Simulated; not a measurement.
Task: The mean radii <r> (bohr) of the occupied orbitals of an atom or ion are listed with their occupations. All-electron calculation, scalar-relativistic Kohn-Sham, PBE, spin-polarised, spherical densities, finite nucleus; Fermi nuclear charge, rms radius of each element as measured or else 0.836 A^(1/3) + 0.57 fm. Program: a radial shooting solver on a logarithmic mesh with Libxc functionals.

| orbital | occ. | <r> |
|---|---|---|
| 1s down | 1 | 0.01301 |
| 1s up | 1 | 0.01301 |
| 2s up | 1 | 0.05458 |
| 2s down | 1 | 0.05458 |
| 2p up | 3 | 0.05129 |
| 2p down | 3 | 0.05129 |
| 3s up | 1 | 0.1406 |
| 3s down | 1 | 0.1406 |
| 3p up | 3 | 0.1454 |
| 3p down | 3 | 0.1454 |
| 3d up | 5 | 0.1324 |
| 3d down | 5 | 0.1323 |
| 4s up | 1 | 0.2991 |
| 4s down | 1 | 0.2992 |
| 4p up | 3 | 0.3209 |
| 4p down | 3 | 0.3210 |
| 4d up | 5 | 0.3279 |
| 4d down | 5 | 0.3280 |
| 4f up | 7 | 0.3124 |
| 4f down | 5 | 0.3128 |
| 6f up | 1 | 1.076 |

Name the element and its charge. Open shells, if any, are filled with parallel spins first.

Result: Z = 95, americium, charge +36: Am36+ in [Kr] 4d10 4f12 6f1. The 1s radius gives Z: for a bare nucleus <r> = (2 gamma + 1)/(2Z) with gamma = sqrt(1 - (Z/c)^2), 0.01285 bohr for Z = 95, and screening makes it slightly larger (0.01301 here). The occupations add up to 59, and the charge is Z minus that.

Run time: the run behind this needed 0.2 s of wall time on one thread (processor not recorded).
